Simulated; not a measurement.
Kr+, configuration [Ar] 3d10 4s2 4p5 (the NIST ground configuration). All-electron calculation, scalar-relativistic Kohn-Sham, PBE, spin-unpolarised, spherical densities, finite nucleus; Fermi nuclear charge, rms radius 4.1884 fm. Program: a radial shooting solver on a logarithmic mesh with Libxc functionals.

Normalised radial functions P(r) = r R(r), r in bohr:

r              3p       4s
0.00404    0.0094   0.0721
0.004629   0.0121   0.0804
0.005261   0.0152   0.0888
0.006027   0.0195   0.0982
0.006905   0.0249   0.1082
0.007848   0.0313   0.1179
0.008991   0.0399   0.1284
0.0103     0.0507   0.1387
0.01171    0.0634   0.1480
0.01341    0.0801   0.1569
0.01524    0.0994   0.1638
0.01747    0.1246   0.1689
0.02001    0.1552   0.1708
0.02274    0.1897   0.1688
0.02606    0.2332   0.1615
0.02985    0.2842   0.1477
0.03393    0.3392   0.1280
0.03887    0.4049   0.0990
0.04453    0.4768   0.0612
0.05062    0.5481   0.0177
0.05799    0.6243  -0.0357
0.06591    0.6917  -0.0909
0.07551    0.7520  -0.1512
0.08651    0.7915  -0.2080
0.09832    0.8004  -0.2524
0.1126     0.7689  -0.2825
0.1291     0.6850  -0.2873
0.1467     0.5509  -0.2628
0.168      0.3472  -0.2019
0.191      0.1014  -0.1123
0.2188    -0.2048   0.0110
0.2507    -0.5353   0.1505
0.2849    -0.8414   0.2792
0.3264    -1.1286   0.3911
0.374     -1.3436   0.4541
0.4251    -1.4570   0.4516
0.487     -1.4716   0.3739
0.5579    -1.3824   0.2215
0.6341    -1.2219   0.0234
0.7265    -1.0001  -0.2199
0.8257    -0.7741  -0.4510
0.946     -0.5466  -0.6669
1.084     -0.3551  -0.8248
1.232     -0.2179  -0.9045
1.411     -0.1177  -0.9099
1.617     -0.0569  -0.8405
1.838     -0.0256  -0.7241
2.105     -0.0096  -0.5713
2.412     -0.0030  -0.4148
2.741     -0.0009  -0.2834
3.141     -0.0002  -0.1729
3.57      0.0000  -0.0991
4.09      0.0000  -0.0493
4.686     0.0000  -0.0216
5.325     0.0000  -0.0087
6.101     0.0000  -0.0028

3p: eigenvalue -207.10 eV, 1 radial node at r = 0.200 bohr, <r> = 0.540 bohr, 90 % of the charge inside 0.824 bohr. 4s: eigenvalue -33.981 eV, 3 radial nodes at r = 0.0531, 0.216, 0.643 bohr, <r> = 1.54 bohr, 90 % of the charge inside 2.27 bohr.

Timing: the run behind this needed 0.11 s of wall time on one thread (processor not recorded).
